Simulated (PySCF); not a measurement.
A series of substituents X on one scaffold: acetyl-X. Isolated molecules, 0 K electronic values unless said otherwise. One relaxed conformer stands for each flexible species; it need not be the lowest. Strings in code marks are SMILES.

These are TPSSh-D3(BJ)/def2-TZVP // B3LYP-D3(BJ)/def2-TZVP (PySCF) values and carry that method's errors. All candidates: neutral, multiplicity 1. Excitations are Tamm–Dancoff values on a coarser integration grid. The basis has no diffuse functions, so Rydberg states are missing or too high.

The brightest of the four lowest singlets (TDA) comes out as 5.70 eV and the T1 excitation (TDA) is 4.38 eV. The HOMO–LUMO gap is 5.66 eV.

**Question.** Say which member has these values.
A) `C=CC(C)=O` (C–C–C–O torsion 0°)
B) `CC(=O)S` (O–C–S–H torsion 0°)
C) `CSC(C)=O` (C–S–C–O torsion 0°)
D) `CC(=O)[SiH3]`

**Answer.** C, `CSC(C)=O` (C–S–C–O torsion 0°). The others give `CC(=O)S` (O–C–S–H torsion 0°): 6.55 eV, 4.26 eV, 5.69 eV; `C=CC(C)=O` (C–C–C–O torsion 0°): 6.34 eV, 3.10 eV, 4.31 eV; `CC(=O)[SiH3]`: 6.05 eV, 2.86 eV, 4.39 eV
